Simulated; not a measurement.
Isolated molecules relaxed with PBE0-D4/def2-TZVP; ΔE leaves out vibrations. CBS: MP2 limit from def2 TZ/QZ plus the TZ coupled-cluster correction, frozen cores. This one scheme is used for every species. DFT in def2-TZVPP. Each species was taken in one conformer, which may not be the lowest.

Consider the ligand exchange at a B–F bond: `CB(F)C[SiH3]` + NH₃ → `CB(N)C[SiH3]` + H–F.

```
             level  ΔE (kJ/mol)
       LDA (SPW92)         16.1
         r2SCAN-D4         29.2
           PBE0-D4         20.6
      CAM-B3LYP-D4         28.6
               PBE         25.9
       HF/def2-SVP         42.5
SCS-MP2/def2-TZVPP         23.4
     MP2/CBS(def2)         15.5
```

Q: What does CCSD(T)/CBS give? (An estimate is asked.)

A: The calculation gave: +20.3 kJ/mol. The listed levels differ from it by -4.2, 8.9, 0.3, 8.3, 5.6, 22.2, 3.1, -4.8 kJ/mol.

Largest T1 diagnostic among the species: 0.012.

Leaving LDA and LC-ωPBE aside and taking each functional with its dispersion term where it has one, the values, not all of them listed here, spread over 18.6 kJ/mol, from revPBE-D4 to B97M-V. LDA lies −9.9 kJ/mol from PBE without D4. In def2-TZVPP, CCSD(T) changes the Hartree–Fock value by −20.1 kJ/mol (the triples alone add −2.4 kJ/mol) and MP2 changes it by −24.9 kJ/mol.

CCSD(T)/CBS has its own doubt, a few kJ/mol and more with outer-core shells, so smaller differences from it don't rank the levels.

Wall-clock times of runs on species here (2 to 15 atoms): revPBE-D4/def2-TZVPP single point (4 runs), 0.15 to 3.2 s each; PBE0-D4/def2-TZVP vibrational analysis (4 runs), 1.2 s to 4.4 min each. They ran on 2 to 4 threads of AMD EPYC 7R13 or Intel Xeon 6975P-C (where recorded). Some hosts were shared, so the times are rough. The program was a development build.
